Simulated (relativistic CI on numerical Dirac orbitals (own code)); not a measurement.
Radial Dirac CI calculation of Ca³⁺.

Command:

```sh
python run_levels.py task.json out
```

Input:

```
atom Ca  Z=20  charge=3  electrons=17
nucleus A=40  rms_radius_fm=3.4776
hamiltonian dirac-coulomb  breit=on  qed=on  c_scale=1
orbitals kli  potential=per-configuration
slater_scale 1
correlation none
mixing on
grid step=0.0125 r_max=25.7
scf mixing=0.4 start=green max_iterations=50 tolerance=0.01 node_fill=0.05
configurations
  [Ne] 3s2 3p5
  [Ne] 3s 3p6
end
```

Output:

```
SCF 1: [Ne] 3s2 3p5
 iter      energy (Ha)   residual   last orbital (Ha)
    1      -672.519293   1.56e+00     -3.65156
    2      -676.297693   6.93e-01     -2.89270
    3      -677.257558   3.47e-02     -2.43810
    4      -677.260461   3.72e-02     -2.51296
    5      -677.262835   2.60e-03     -2.48752
SCF 2: [Ne] 3s 3p6
 iter      energy (Ha)   residual   last orbital (Ha)
    1      -671.482203   1.57e+00     -3.65156
    2      -675.381276   6.93e-01     -2.86955
    3      -676.340701   3.63e-02     -2.40944
    4      -676.344396   3.80e-02     -2.48531
    5      -676.346930   3.05e-03     -2.45994
orbital energies (Ha): 1s -146.7261  2s -16.9689  2p1/2 -14.1341  2p3/2 -13.9982  3s -3.2151  3p1/2 -2.5028  3p3/2 -2.4875
configuration averages (Ha): Dirac-Coulomb, Breit, QED
  3s2 3p5                       -677.262835    0.190517    0.126036
  3s 3p6                        -676.346930    0.190519    0.125345
levels: no., configuration, term, J, E (cm-1), weight
   1 3s2 3p5                2P*  3/2              0.0  1.00
   2 3s2 3p5                2P*  1/2           3152.9  1.00
   3 3s 3p6                 2S   1/2         201915.1  1.00
lowest total energy -676.951072 Ha
end: converged
```

Against the reference input this run has: SCF tolerance 0.01. The reference run ends at -676.951131 Ha with Breit and QED terms. The iteration limit was 50 against 150. This setting is bad on purpose; its numbers may not be properties of the ion.

With so few configurations and no correlation, terms lie too far apart (by 10 to 50 % or more near neutrality), their order can be wrong, and levels of other configurations are missing.

Run time about 0.086 s of CPU on one thread of Neoverse-N1 (shared host).
